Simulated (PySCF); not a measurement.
H3AlO3 (SMILES [OH][Al]([OH])[OH]), singlet, geometry from GFN2-xTB (such geometries of metal compounds can be far from the true shape); WB97X/6-31G, TDA (PySCF).

A correct input:

The PySCF input:
```python
from pyscf import gto, scf, dft, tdscf

mol = gto.Mole()
mol.atom = '''
    Al   -0.000000   -0.000000   -0.000000
    O    -1.090358   -1.248065    0.081900
    H    -1.937690   -1.432601   -0.298534
    O    -0.328266    1.328187   -0.938837
    H     0.116037    2.139109   -1.143178
    O     1.418624   -0.080122    0.856937
    H     1.821653   -0.706508    1.441712
'''
mol.basis = '6-31g'
mol.charge = 0
mol.spin = 0
mol.verbose = 3
mol.build()

mf = dft.RKS(mol)
mf.xc = 'wb97x'
mf.kernel()
td = mf.TDA()
td.nstates = 5
td.kernel()
td.analyze()
```

It converges to -469.88387 Eh.

Edit:
```diff
 td.nstates = 5
+td.analyze()
 td.kernel()
-td.analyze()
```

Task: What does the program do after this edit?

Result: td.analyze() was called ahead of td.kernel(). The run stops with an error: `TypeError: unsupported operand type(s) for *: 'NoneType' and 'float'`.

Edit:
```diff
 td = mf.TDA()
-td.nstates = 5
+td.nstate = 5
 td.kernel()
```

Task: What does the program do after this edit?

Result: td.nstate is no attribute, so the default of three states ran. The run ends without an error and gives excitation energies of 7.34, 7.34, 7.56 eV, where the correct input gives 7.34, 7.34, 7.56, 8.03, 8.03 eV.

Edit:
```diff
 '''
-mol.basis = '6-31g'
+mol.basis = 'sto-3g'
 mol.charge = 0
```

Task: Predict the outcome of the edited job.

Result: A minimal basis was used for excited states. The run ends without an error and gives excitation energies of 8.30, 8.30, 8.96, 8.96, 9.14 eV, where the correct input gives 7.34, 7.34, 7.56, 8.03, 8.03 eV.
